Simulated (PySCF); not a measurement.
Energy of Po²⁺ (polonium, charge +2) between two integer charges

The 6p alpha orbital of [Xe] 4f14 5d10 6s2 6p2 is emptied in steps (occupation f), with all orbitals relaxed, ending at [Xe] 4f14 5d10 6s2 6p1. Calculation: PySCF 2.14, in def2-TZVP with the def2 core potential (60 electrons) (6s5p3d2f, 50 functions); a scalar-relativistic core potential. The exact energy is a straight line in f; departures are measured from the line between the end points of the same method.

| f | UHF (eV) | LDA (eV) | PBE (eV) | PBE0 (eV) | r2SCAN (eV) | LC-wPBE (eV) | BHandHLYP (eV) | wB97X (eV) | CAM-B3LYP (eV) |
| --- | --- | --- | --- | --- | --- | --- | --- | --- | --- |
| 1 | 0.000 | 0.000 | 0.000 | 0.000 | 0.000 | 0.000 | 0.000 | 0.000 | 0.000 |
| 0.9 | 0.031 | -0.398 | -0.387 | -0.282 | -0.362 | -0.041 | -0.189 | -0.071 | -0.175 |
| 0.7 | 0.072 | -0.930 | -0.903 | -0.657 | -0.836 | -0.093 | -0.441 | -0.168 | -0.408 |
| 0.5 | 0.085 | -1.108 | -1.074 | -0.780 | -0.982 | -0.107 | -0.525 | -0.201 | -0.485 |
| 0.3 | 0.071 | -0.930 | -0.901 | -0.653 | -0.813 | -0.086 | -0.441 | -0.170 | -0.407 |
| 0.1 | 0.030 | -0.398 | -0.385 | -0.279 | -0.344 | -0.035 | -0.189 | -0.072 | -0.175 |
| 0 | 0.000 | 0.000 | 0.000 | 0.000 | 0.000 | 0.000 | 0.000 | 0.000 | 0.000 |

**Question.** For r2SCAN, how does the orbital energy at f = 1 compare with the removal energy?

**Answer.** −ε = 22.236 eV against a total-energy difference of 26.275 eV. By Janak's theorem ε = ∂E/∂f, so the gap between them reflects the curvature. Along the path −ε is 23.073 (f = 0.9), 24.731 (f = 0.7), 26.346 (f = 0.5), 27.883 (f = 0.3), 29.352 (f = 0.1) eV.

| method | E(f=0) − E(f=1) (eV) | −ε at f=1 (eV) | −ε at f=0.5 (eV) |
| --- | --- | --- | --- |
| UHF | 25.603 | 25.953 | 25.599 |
| LDA | 26.367 | 21.946 | 26.368 |
| PBE | 26.119 | 21.820 | 26.125 |
| PBE0 | 26.184 | 23.044 | 26.197 |
| r2SCAN | 26.275 | 22.236 | 26.346 |
| LC-wPBE | 26.261 | 25.799 | 26.281 |
| BHandHLYP | 26.112 | 24.011 | 26.112 |
| wB97X | 25.883 | 25.093 | 25.878 |
| CAM-B3LYP | 26.247 | 24.307 | 26.248 |

Reference removal energy between the ground levels: 27.3 ± 0.7 eV (semi-empirical (NIST evaluation); NIST Atomic Spectra Database, ionization energies). The calculation has no spin-orbit coupling. UHF lacks correlation.

Run times: 9 timed runs behind this took 0.61 to 17 s of wall time each (median 8.3 s), on one thread of Arm Neoverse N1. The hosts were shared, so the times are rough.
